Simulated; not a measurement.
All-electron atom: Pr2+ in [Xe] 4f2 6p1 (not the ground configuration).

Method: Dirac Kohn-Sham, exchange-only LDA, spin-unpolarised, spherical densities, point nucleus; open shells are shared between the two j in proportion to 2j + 1; computed with a radial shooting solver on a logarithmic mesh with Libxc functionals.

Energy parts (eV):
| part | energy |
|---|---|
| total | -251143.00 |
| kinetic | 270215.46 |
| electron-nucleus | -612021.84 |
| Hartree | 96196.52 |
| exchange | -5533.13 |

Orbitals (lengths in bohr, moments of r in powers of bohr; <r^-3> diverges for s and p1/2):
\begin{tabular}{lrrrrr}
orbital & occ. & eigenvalue (eV) & <r^2> & <r^-3> & small-component weight \\ \hline
1s1/2 & 2 & -41757.19 & 0.0007907 & - & 4.77e-02 \\
2s1/2 & 2 & -6733.629 & 0.01249 & - & 1.04e-02 \\
2p1/2 & 2 & -6367.534 & 0.009139 & - & 1.04e-02 \\
2p3/2 & 4 & -5885.971 & 0.01040 & 7503 & 9.79e-03 \\
3s1/2 & 2 & -1469.828 & 0.08490 & - & 3.20e-03 \\
3p1/2 & 2 & -1313.858 & 0.07979 & - & 3.14e-03 \\
3p3/2 & 4 & -1218.533 & 0.08726 & 1526 & 2.96e-03 \\
3d3/2 & 4 & -945.4074 & 0.07106 & 251.6 & 2.85e-03 \\
3d5/2 & 6 & -924.8477 & 0.07318 & 228.0 & 2.79e-03 \\
4s1/2 & 2 & -309.1599 & 0.4366 & - & 9.99e-04 \\
4p1/2 & 2 & -250.7500 & 0.4648 & - & 9.32e-04 \\
4p3/2 & 4 & -229.9714 & 0.5061 & 333.4 & 8.71e-04 \\
4d3/2 & 4 & -133.8320 & 0.5984 & 45.79 & 7.22e-04 \\
4d5/2 & 6 & -130.1674 & 0.6149 & 41.06 & 7.06e-04 \\
4f5/2 & 0.857143 & -21.6451 & 1.345 & 4.985 & 3.80e-04 \\
4f7/2 & 1.14286 & -21.2477 & 1.374 & 4.844 & 3.75e-04 \\
5s1/2 & 2 & -57.2631 & 2.432 & - & 2.26e-04 \\
5p1/2 & 2 & -41.0199 & 3.038 & - & 1.83e-04 \\
5p3/2 & 4 & -37.8854 & 3.337 & 49.97 & 1.67e-04 \\
6p1/2 & 0.333333 & -11.3943 & 19.39 & - & 3.33e-05 \\
6p3/2 & 0.666667 & -10.9207 & 20.83 & 7.677 & 3.14e-05 \\
\end{tabular}

The highest occupied level is 6p3/2 at -10.921 eV. The density falls to 0.001 e/bohr^3 at r = 4.69 bohr. Summed over all electrons, <r^2> = 58.76 bohr^2, which gives a Langevin (diamagnetic) susceptibility term of -46.5 x 10^-6 cm^3/mol.

The run behind this took 0.18 s on one thread (processor not recorded).
